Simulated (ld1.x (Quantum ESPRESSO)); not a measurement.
## LDA (PZ) TM dataset for Lr (Z = 103), fully relativistic all-electron reference.

Input for ld1.x (Quantum ESPRESSO) 7.5:

```
&input
   title='Lr', zed=103., rel=2, dft='PZ', iswitch=3,
   config='[Rn] 5f14 6d0 7s2 7p1', rel_dist='average',
   nld=7, rlderiv=3.75, eminld=-4.0, emaxld=5.0, deld=0.02
 /
 &inputp
   pseudotype=2, tm=.true., lloc=0,
   nlcc=.true., new_core_ps=.true.,
   file_pseudopw='Lr.UPF', file_wfcaegen='ae.wfc', file_wfcncgen='nc.wfc', file_beta='beta', file_chi='chi'
 /
4
6P  2  1   6.00   0.00  2.30  2.30  0.0
6D  3  2   0.00   0.00  3.45  3.45  0.0
5F  4  3  14.00   0.00  0.95  0.95  0.0
7S  1  0   2.00   0.00  2.70  2.70  0.0
 &test
   configts(1)='5f14 6p6 6d0 7s2 7p1'
 /
```

Command:

```bash
ld1.x < Lr.in > Lr.out
```

The program printed (shortened: banner, matrices, multipoles, cross overlaps and the repeated all-electron block are left out):

```
Program LD1 v.7.5
 classical turning point too close to mesh           7           1           1
 classical turning point too close to mesh           7           1          -2
     --------------------------- All-electron run ----------------------------

     Lr
     dirac relativistic calculation

     atomic number is103.00
     dft =PZ   lsd =0 sic =0 latt =0  beta=0.20 tr2=1.0E-14
     Exchange-correlation= PZ
                           (   1   1   0   0   0   0   0)
     mesh =1301 r(mesh) = 101.01520 a.u. xmin = -7.00 dx = 0.01250
     1 Ry =  13.60569312 eV, c = 137.03599908

     n l j   nl                  e(Ry)          e(Ha)          e(eV)
     Spin orbit split results
     1 0 0.5 1S 1( 2.00)    -11299.6292     -5649.8146   -153739.2878
     2 0 0.5 2S 1( 2.00)     -2207.5555     -1103.7778    -30035.3227
     2 1 0.5 2P 1( 2.00)     -2134.7860     -1067.3930    -29045.2428
     2 1 1.5 2P 1( 4.00)     -1632.1255      -816.0627    -22206.1982
     3 0 0.5 3S 1( 2.00)      -576.4063      -288.2031     -7842.4072
     3 1 0.5 3P 1( 2.00)      -543.6354      -271.8177     -7396.5361
     3 1 1.5 3P 1( 4.00)      -424.4145      -212.2073     -5774.4540
     4 0 0.5 4S 1( 2.00)      -156.1158       -78.0579     -2124.0638
     4 1 0.5 4P 1( 2.00)      -140.9514       -70.4757     -1917.7409
     4 1 1.5 4P 1( 4.00)      -108.1394       -54.0697     -1471.3121
     3 2 1.5 3D 1( 4.00)      -375.4950      -187.7475     -5108.8702
     3 2 2.5 3D 1( 6.00)      -353.1997      -176.5999     -4805.5272
     5 0 0.5 5S 1( 2.00)       -36.6997       -18.3498      -499.3249
     5 1 0.5 5P 1( 2.00)       -30.3470       -15.1735      -412.8913
     5 1 1.5 5P 1( 4.00)       -21.5743       -10.7872      -293.5335
     4 2 1.5 4D 1( 4.00)       -85.0042       -42.5021     -1156.5410
     4 2 2.5 4D 1( 6.00)       -79.3042       -39.6521     -1078.9886
     6 0 0.5 6S 1( 2.00)        -5.3889        -2.6945       -73.3203
     5 2 1.5 5D 1( 4.00)       -12.4937        -6.2469      -169.9855
     5 2 2.5 5D 1( 6.00)       -11.2148        -5.6074      -152.5856
     4 3 2.5 4F 1( 6.00)       -48.7887       -24.3944      -663.8042
     4 3 3.5 4F 1( 8.00)       -47.1772       -23.5886      -641.8785
     6 1 0.5 6P 1( 2.00)        -3.4613        -1.7306       -47.0931
     6 1 1.5 6P 1( 4.00)        -2.0950        -1.0475       -28.5040
     5 3 2.5 5F 1( 6.00)        -1.1431        -0.5716       -15.5529
     5 3 3.5 5F 1( 8.00)        -0.9477        -0.4738       -12.8938
     6 2 1.5 6D 1( 0.00)        -0.2697        -0.1348        -3.6691
     6 2 2.5 6D 1( 0.00)        -0.2104        -0.1052        -2.8627
     7 0 0.5 7S 1( 2.00)        -0.4965        -0.2483        -6.7558
     7 1 0.5 7P 1( 0.33)        -0.2102        -0.1051        -2.8601
     7 1 1.5 7P 1( 0.67)        -0.1277        -0.0638        -1.7368
     Averaged results
     1 0     1S 1( 2.00)    -11299.6292     -5649.8146   -153739.2878
     2 0     2S 1( 2.00)     -2207.5555     -1103.7778    -30035.3227
     2 1     2P 1( 6.00)     -1799.6790      -899.8395    -24485.8797
     3 0     3S 1( 2.00)      -576.4063      -288.2031     -7842.4072
     3 1     3P 1( 6.00)      -464.1548      -232.0774     -6315.1481
     4 0     4S 1( 2.00)      -156.1158       -78.0579     -2124.0638
     4 1     4P 1( 6.00)      -119.0767       -59.5384     -1620.1217
     3 2     3D 1(10.00)      -362.1179      -181.0589     -4926.8644
     5 0     5S 1( 2.00)       -36.6997       -18.3498      -499.3249
     5 1     5P 1( 6.00)       -24.4985       -12.2493      -333.3195
     4 2     4D 1(10.00)       -81.5842       -40.7921     -1110.0095
     6 0     6S 1( 2.00)        -5.3889        -2.6945       -73.3203
     5 2     5D 1(10.00)       -11.7264        -5.8632      -159.5456
     4 3     4F 1(14.00)       -47.8678       -23.9339      -651.2752
     6 1     6P 1( 6.00)        -2.5504        -1.2752       -34.7004
     5 3     5F 1(14.00)        -1.0314        -0.5157       -14.0335
     6 2     6D 1( 0.00)        -0.2341        -0.1171        -3.1852
     7 0     7S 1( 2.00)        -0.4965        -0.2483        -6.7558
     7 1     7P 1( 1.00)        -0.1552        -0.0776        -2.1112

     final scf error:  7.8E-15 reached in  30 iterations

     Etot =  -75534.193266 Ry,  -37767.096633 Ha,-1027695.053867 eV

     Ekin =  100413.001932 Ry,   50206.500966 Ha, 1366188.489847 eV
     Encl = -202443.371131 Ry, -101221.685566 Ha,-2754382.382396 eV
     Eh   =   27649.804145 Ry,   13824.902072 Ha,  376194.750106 eV
     Exc  =   -1153.628212 Ry,    -576.814106 Ha,  -15695.911424 eV

     normalization and overlap integrals

     s(1S/1S) =  1.000000  <r> =   0.0114  <r2> =    0.0002  r(max) =   0.0064
     s(2S/2S) =  1.000000  <r> =   0.0469  <r2> =    0.0027  r(max) =   0.0404
     s(2P/2P) =  1.000000  <r> =   0.0373  <r2> =    0.0018  r(max) =   0.0284
     s(2P/2P) =  1.000000  <r> =   0.0492  <r2> =    0.0030  r(max) =   0.0384
     s(3S/3S) =  1.000000  <r> =   0.1231  <r2> =    0.0175  r(max) =   0.1154
     s(3P/3P) =  1.000000  <r> =   0.1149  <r2> =    0.0156  r(max) =   0.1057
     s(3P/3P) =  1.000000  <r> =   0.1361  <r2> =    0.0216  r(max) =   0.1259
     s(4S/4S) =  1.000000  <r> =   0.2652  <r2> =    0.0796  r(max) =   0.2535
     s(4P/4P) =  1.000000  <r> =   0.2620  <r2> =    0.0784  r(max) =   0.2504
     s(4P/4P) =  1.000000  <r> =   0.3021  <r2> =    0.1037  r(max) =   0.2873
     s(3D/3D) =  1.000000  <r> =   0.1165  <r2> =    0.0160  r(max) =   0.0968
     s(3D/3D) =  1.000000  <r> =   0.1226  <r2> =    0.0175  r(max) =   0.1018
     s(5S/5S) =  1.000000  <r> =   0.5347  <r2> =    0.3200  r(max) =   0.5170
     s(5P/5P) =  1.000000  <r> =   0.5493  <r2> =    0.3393  r(max) =   0.5235
     s(5P/5P) =  1.000000  <r> =   0.6330  <r2> =    0.4501  r(max) =   0.6007
     s(4D/4D) =  1.000000  <r> =   0.2949  <r2> =    0.1001  r(max) =   0.2733
     s(4D/4D) =  1.000000  <r> =   0.3061  <r2> =    0.1077  r(max) =   0.2837
     s(6S/6S) =  1.000000  <r> =   1.1731  <r2> =    1.5392  r(max) =   1.0674
     s(5D/5D) =  1.000000  <r> =   0.6867  <r2> =    0.5359  r(max) =   0.6315
     s(5D/5D) =  1.000000  <r> =   0.7148  <r2> =    0.5807  r(max) =   0.6556
     s(4F/4F) =  1.000000  <r> =   0.2874  <r2> =    0.0958  r(max) =   0.2352
     s(4F/4F) =  1.000000  <r> =   0.2927  <r2> =    0.0992  r(max) =   0.2412
     s(6P/6P) =  1.000000  <r> =   1.3006  <r2> =    1.9055  r(max) =   1.1506
     s(6P/6P) =  1.000000  <r> =   1.5871  <r2> =    2.8474  r(max) =   1.3879
     s(5F/5F) =  1.000000  <r> =   0.9769  <r2> =    1.1628  r(max) =   0.7522
     s(5F/5F) =  1.000000  <r> =   1.0127  <r2> =    1.2581  r(max) =   0.7713
     s(6D/6D) =  1.000000  <r> =   2.6945  <r2> =    8.8135  r(max) =   1.9450
     s(6D/6D) =  1.000000  <r> =   2.9704  <r2> =   10.7911  r(max) =   2.0965
     s(7S/7S) =  1.000000  <r> =   3.3002  <r2> =   12.3404  r(max) =   2.7948
     s(7P/7P) =  1.000000  <r> =   4.3704  <r2> =   21.9842  r(max) =   3.5886
     s(7P/7P) =  1.000000  <r> =   5.4973  <r2> =   34.7537  r(max) =   4.4941

     ------------------------ End of All-electron run ------------------------

     --------------------- Generating NC pseudopotential ---------------------

      Generating local pot.: lloc=0, matching radius rcloc =   2.7000

      Computing core charge for nlcc:

       r > 0.72 : true rho core
      Core charge pseudized with two Bessel functions
      Integrated core pseudo-charge :  33.08

     Fully relativistic calculation: |psi|^2

     Wfc 6P LC norm =  0.99962459 SC norm =  0.00037541 missing  0.00000000

     Wfc 6P LC norm =  0.99975124 SC norm =  0.00024873 missing  0.00000002

     Wfc 6D LC norm =  0.99991606 SC norm =  0.00008393 missing  0.00000002

     Wfc 6D LC norm =  0.99993157 SC norm =  0.00006660 missing  0.00000183

     Wfc 5F LC norm =  0.99936188 SC norm =  0.00063812 missing  0.00000000

     Wfc 5F LC norm =  0.99939737 SC norm =  0.00060262 missing  0.00000001

      Wfc   6P  rcut= 2.317  Using Troullier-Martins method

      Wfc   6P  rcut= 2.317  Using Troullier-Martins method

      Wfc   6D  rcut= 3.457  Using Troullier-Martins method

      Wfc   6D  rcut= 3.457  Using Troullier-Martins method

      Wfc   5F  rcut= 0.942  Using Troullier-Martins method

      Wfc   5F  rcut= 0.942  Using Troullier-Martins method

     ------------------- End of pseudopotential generation -------------------

 classical turning point too close to mesh           7           1           1
 classical turning point too close to mesh           7           1          -2
     Computing logarithmic derivative in   3.74919
     Computing logarithmic derivative in   3.74919
     Computing the partial wave expansion
       no projector for channel:   0
     R is outside the sphere for l=    1 j= 0.50
     R is outside the sphere for l=    1 j= 1.50
     R is outside the sphere for l=    2 j= 1.50
     R is outside the sphere for l=    2 j= 2.50
     R is outside the sphere for l=    3 j= 2.50
     R is outside the sphere for l=    3 j= 3.50

     ---------------------- Testing the pseudopotential ----------------------

     Lr
     dirac relativistic calculation

     atomic number is103.00   valence charge is 23.00
     dft =PZ   lsd =0 sic =0 latt =0  beta=0.20 tr2=1.0E-14
     mesh =1301 r(mesh) = 101.01520 xmin = -7.00 dx = 0.01250

     n l  j  nl             e AE (Ry)       e PS (Ry)    De AE-PS (Ry)
     4 3 2.5 5F   1( 6.00)       -1.14312       -1.14248       -0.00064
     4 3 3.5 5F   1( 8.00)       -0.94768       -0.94776        0.00008
     2 1 0.5 6P   1( 2.00)       -3.46128       -3.46128       -0.00000
     2 1 1.5 6P   1( 4.00)       -2.09501       -2.09501        0.00000
     3 2 1.5 6D   1( 0.00)       -0.26967       -0.26967       -0.00000
     3 2 2.5 6D   1( 0.00)       -0.21040       -0.21040        0.00000
     1 0 0.5 7S   1( 2.00)       -0.49654       -0.49654        0.00000
     3 1 0.5 7P   1( 0.33)       -0.21021       -0.16085       -0.04936  !
     3 1 1.5 7P   1( 0.67)       -0.12765       -0.11518       -0.01247  !

     eps = 3.7E-15  iter = 17

     Etot =  -75534.193266 Ry,  -37767.096633 Ha,-1027695.053867 eV
     Etotps =  -496.393417 Ry,    -248.196708 Ha,   -6753.776496 eV

     Ekin =     331.242587 Ry,     165.621293 Ha,    4506.784982 eV
     Encl =    -622.030955 Ry,    -311.015477 Ha,   -8463.162282 eV
     Ehrt =     355.443761 Ry,     177.721880 Ha,    4836.058732 eV
     Ecxc =    -167.889430 Ry,     -83.944715 Ha,   -2284.252059 eV
     (Ecc =    -115.554234 Ry,     -57.777117 Ha,   -1572.195446 eV)
     Epseu=    -393.159380 Ry,    -196.579690 Ha,   -5349.205869 eV

     ---------------------- End of pseudopotential test ----------------------
```

The potential misses its own reference levels by up to 0.7 eV. ld1.x takes every shell without a wave as core, so the model core holds the 7p electrons as well and exchange and correlation see them twice. This cancels in the reference configuration, but the file is broken for other ones, and its errors say nothing about a proper core correction.

Generation and configuration tests took about 3.2 s on one core of a shared server CPU.
